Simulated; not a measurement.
Reactions of C2H6OSSi (`O=C[SiH2]CS`).

Calculated with an electronic-structure code (gas phase, PBE0-D4/def2-TZVP geometries, no zero-point term in ΔE). CBS: MP2 limit from def2 TZ/QZ plus the TZ coupled-cluster correction, frozen cores. This one scheme is used for every species. Functionals use def2-TZVPP. Elements past krypton have def2 core potentials. For Ga, Se, Te outer-core shells are correlated without core-valence functions, which leaves a few kJ/mol of doubt a bond. Scalar relativity is left out up to krypton. One conformer a species, not always the lowest. Close contacts that the SMILES don't draw, and that count in the energies: S···Al 2.54 Å in `[AlH2][O]CS`.

| reaction | CCSD(T)/CBS(def2) (eV) |
| --- | --- |
| `O=C[SiH2]CS` + CH₃OH → `CO[SiH2]CS` + `C=O` | -1.14 |
| `O=C[SiH2]CS` + `BC(C)C` → `B[SiH2]C=O` + `CC(C)CS` | ? |
| `O=C[SiH2]CS` → `C[SiH](S)C=O` | -1.27 |
| `O=C[SiH2]CS` + H₂Se → `O=C[SeH]` + `[SiH3]CS` | ? |
| `O=C[SiH2]CS` + `FC(F)(F)Cl` → `F[SiH2]CS` + `O=CC(F)(F)Cl` | -1.76 |
| `O=C[SiH2]CS` + `[CH3][GaH][S]S` → `SC[SiH2]SS` + `[CH3][GaH][CH]=O` | 0.58 |
| `O=C[SiH2]CS` + H₂Te → `O=C[TeH]` + `[SiH3]CS` | -0.12 |
| `O=C[SiH2]CS` + `[NH2][Zn][OH]` → `O=C[SiH2][Zn][OH]` + `NCS` | ? |
| `O=C[SiH2]CS` + `[AlH2][O][SiH2][AlH2]` → `O=C[SiH2][SiH2][AlH2]` + `[AlH2][O]CS` | 1.53 |
| `O=C[SiH2]CS` + `N=CCl` → `[SiH3]CS` + `N=C(Cl)C=O` | -0.18 |

Task: Fill in the missing values. (Best estimate.)

Result: Computed: `O=C[SiH2]CS` + `BC(C)C` → `B[SiH2]C=O` + `CC(C)CS`: +0.47 eV; `O=C[SiH2]CS` + H₂Se → `O=C[SeH]` + `[SiH3]CS`: -0.12 eV; `O=C[SiH2]CS` + `[NH2][Zn][OH]` → `O=C[SiH2][Zn][OH]` + `NCS`: +0.56 eV.

Largest T1 diagnostic: 0.017, for `O=C[SiH2][Zn][OH]`.

Wall-clock times of runs on species here (3 to 15 atoms): PBE0-D4/def2-TZVPP single point (27 runs), 0.25 to 17 s each on 2 to 4 threads, plus one NVIDIA H100 GPU for one of the runs; PBE0-D4/def2-TZVP vibrational analysis (20 runs), 1.5 s to 5.3 min each on 2 to 4 threads. They ran on various AMD EPYC, Arm Neoverse and Intel Xeon processors (where recorded). Some hosts and some GPUs were shared, and the program was a development build.
